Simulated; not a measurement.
The gradient vanishes at this geometry of C2H6Si (point group C2v).

```xyz
9

Si     0.0748     0.1701    -1.2833
C      1.3871     0.3441     0.0782
C     -1.3816    -0.3317    -0.1727
H      1.4949    -0.6038     0.6210
H      2.3664     0.6384    -0.3020
H      1.0644     1.0862     0.8199
H     -1.1345    -1.2456     0.3826
H     -1.5649     0.4443     0.5817
H     -2.3066    -0.5022    -0.7255
```
Charge 0, spin multiplicity 1.

Task: Minimum or saddle, according to PBE0/def2-TZVP, restricted as run?

Result: First-order saddle, 96i cm⁻¹. Harmonic wavenumbers (cm⁻¹): 96i, 44, 256, 506, 593, 635, 650, 729, 861, 1234, 1246, 1411, 1431, 1432, 1454, 3012, 3016, 3079, 3088, 3137, 3137. The lowest imaginary mode moves mainly H7, H8, H4, H6, H5. Stepping along it and relaxing lowers the energy by 0.14 kcal/mol: the bonds are kept (that point against this one: another conformation, C–Si–C–H torsions 37/79/164° against 58/180°), and the point group is then C2 (minimum). Another start of this set ends 8.00 kcal/mol lower than the final point (C=C[SiH3]; Cs).
